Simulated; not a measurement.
Reaction (formal exchange of groups at the Al–N bond): `CC(C)[NH][AlH][Cl]` + `C[SiH]1CO1` → `[Cl][AlH][SiH]1CO1` + `CNC(C)C`

Program: an electronic-structure code. Geometries: PBE0-D4/def2-TZVP. ΔE: electronic, gas phase. CBS: MP2 limit from def2 TZ/QZ plus the TZ coupled-cluster correction, frozen cores. DFT in def2-TZVPP. B3LYP here is the variant with VWN-RPA as its local correlation; programs differ in this. Each species was taken in one conformer, which may not be the lowest.

```tsv
level	ΔE (kcal/mol)
PBE-D4	37.0
r2SCAN-D4	41.9
PBE0-D4	38.7
B3LYP-D4	41.5
```

(1) What does CCSD(T)/CBS give? (Best estimate.)

Largest T1 diagnostic among the species: 0.015.

## Answers

(1) Computed: +42.3 kcal/mol. The listed levels differ from it by -5.3, -0.4, -3.6, -0.8 kcal/mol.

From PBE to PBE0 (25 % exact exchange), in def2-TZVPP and without D4, ΔE moves by +1.7 kcal/mol.

CCSD(T)/CBS has its own doubt, a few kJ/mol and more with outer-core shells, so smaller differences from it don't rank the levels.

Wall-clock times of runs on species here: PBE0-D4/def2-TZVP vibrational analysis (3 runs), 2.3 to 3.5 min each. They ran on 2 to 4 threads of Arm Neoverse V2 (where recorded). Some shared hosts; development build.
